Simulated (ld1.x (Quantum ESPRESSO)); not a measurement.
Building the PAW potential for Th (Z = 90) (PBE, scalar-relativistic).

The input file (ld1.x (Quantum ESPRESSO) 7.5):

```
&input
   title='Th', zed=90., rel=1, dft='PBE', iswitch=3,
   config='[Rn] 5f0 6d2 7s1.75 7p0.25',
   nld=4, rlderiv=5.00, eminld=-5.0, emaxld=5.0, deld=0.02
 /
 &inputp
   pseudotype=3, lpaw=.true., tm=.true., lloc=-2, rcloc=2.50,
   nlcc=.true., new_core_ps=.true., rcore=1.55,
   which_augfun='BESSEL', rmatch_augfun=1.30,
   file_pseudopw='Th.UPF', file_wfcaegen='ae.wfc', file_wfcncgen='nc.wfc', file_beta='beta', file_chi='chi', file_wfcusgen='us.wfc'
 /
8
6S  1  0   2.00   0.00  2.00  2.50  0.0
7S  2  0   1.75   0.00  2.00  2.50  0.0
6P  2  1   6.00   0.00  2.40  2.80  0.0
7P  3  1   0.25   0.00  2.40  2.80  0.0
6D  3  2   2.00   0.00  3.90  4.60  0.0
6D  3  2   0.00   1.25  3.90  4.60  0.0
5F  4  3   0.00   0.00  1.50  2.00  0.0
5F  4  3   0.00   2.15  1.50  2.00  0.0
 &test
   configts(1)='5f0 6s2 6p6 6d2 7s1.75 7p0.25'
 /
```

Command:

```bash
ld1.x < Th.in > Th.out
```

Resulting log (shortened: banner, matrices, multipoles, cross overlaps and the repeated all-electron block are left out):

```
[... start of the log left out ...]
     s(7S/7S) =  1.000000  <r> =   4.0434  <r2> =   18.4423  r(max) =   3.4910
     s(7P/7P) =  1.000000  <r> =   5.9449  <r2> =   40.5803  r(max) =   4.8924

     ------------------------ End of All-electron run ------------------------

     --------------------- Generating PAW atomic setup --------------------

      Generating local potential from pseudized AE potential:
      Matching radius rcloc =   2.5000
      Enforcing V''(0)=0 (lloc=-2)

      Local pseudo, rcloc= 2.522 Estimated cut-off energy=     5.09 Ry

      Computing core charge for nlcc:

       r > 1.57 : true rho core
      Core charge pseudized with two Bessel functions
      Integrated core pseudo-charge :  13.36
      Wfc-us  6S rcutus= 2.522  Estimated cut-off energy=     8.88 Ry
      Wfc-us  7S rcutus= 2.522  Estimated cut-off energy=    17.87 Ry
      Wfc-us  6P rcutus= 2.788  Estimated cut-off energy=    10.99 Ry
      Wfc-us  7P rcutus= 2.788  Estimated cut-off energy=    19.95 Ry
      Wfc-us  6D rcutus= 4.596  Estimated cut-off energy=     5.63 Ry
      Wfc-us  6D rcutus= 4.596  Estimated cut-off energy=     5.96 Ry
      Wfc-us  5F rcutus= 2.014  Estimated cut-off energy=    39.04 Ry
      Wfc-us  5F rcutus= 2.014  Estimated cut-off energy=    66.77 Ry

     Required augmentation: BESSEL   radius:    1.300000
     Suggested rho cutoff for augmentation:  91.42 Ry

 %%%%%%%%%%%%%%%%%%%%%%%%%%%%%%%%%%%%%%%%%%%%%%%%%%%%%%%%%%%%%%%%%%%%%%%%%%%%%%
     Error in routine new_paw_hamiltonian (1):
     negative rho
 %%%%%%%%%%%%%%%%%%%%%%%%%%%%%%%%%%%%%%%%%%%%%%%%%%%%%%%%%%%%%%%%%%%%%%%%%%%%%%

     stopping ...
```

The run stopped because the spherical valence density built from the smooth waves and the augmentation charge turned negative at some radius.

The run took about 0.17 s on one core of a shared server CPU.
